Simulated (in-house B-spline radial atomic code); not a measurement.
## Solving the quasi-particle equation for 5f of No III (No2+)

Configuration [Rn] 5f14, start r2SCAN; correlation leaves out the 13 deepest shells. Computed with an all-electron radial atomic-structure program (B-spline basis): all electrons, scalar-relativistic (spin-free one-electron X2C), finite nucleus, each spin shell either full or empty, empty states to l = 9 with an (l + 1/2)⁻⁴ tail; G0W0 by contour deformation at full frequency.

At the mean-field level ε = -20.739 eV the matrix elements are Σx = -55.963 eV, v_xc = -47.143 eV and Σc(ε) = 0.75 eV, and the slope of the correlation self-energy is dΣc/dω = -0.0989. The quasi-particle energy solves E = ε + Σx − v_xc + Σc(E).

Problem. What does the linearised equation give?

Solution. Z = 1/(1 − dΣc/dω) = 1/1.0989 = 0.9100. The first-order shift is Σx − v_xc + Σc(ε) = -55.963 − (-47.143) + (0.75) = -8.070 eV, so E ≈ ε + Z × shift = -20.739 + 0.9100 × (-8.070) = -28.083 eV.

Problem. How does that compare with the full solution and with static screening?

Solution. Solving the equation at full frequency dependence gives E = -27.953 eV, where Σc = 1.606 eV and the weight is 0.871; the linearised value is off by 130 meV. Leaving Z out would give -28.809 eV. Static COHSEX puts -4.227 eV in place of Σc and gives -33.786 eV, 5.83 eV deeper.

Run time: the calculation behind this needed 2.9 s (wall time) on one thread of Arm Neoverse N1. The host was shared, so the time is rough.
